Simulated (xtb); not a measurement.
xtb input:

```bash
xtb mol.xyz --gfn 2 --ohess tight --chrg 0 --uhf 2
```
mol.xyz:
```
3

Fe    -0.47014179    -0.79835764    -0.69051536
O      0.73655658     0.03084426     0.38118296
C     -0.21898294     0.78902049     0.26345236
```

Q: Which total energy does the run end on?

A: -9.20920 Eh (GFN2-xTB).
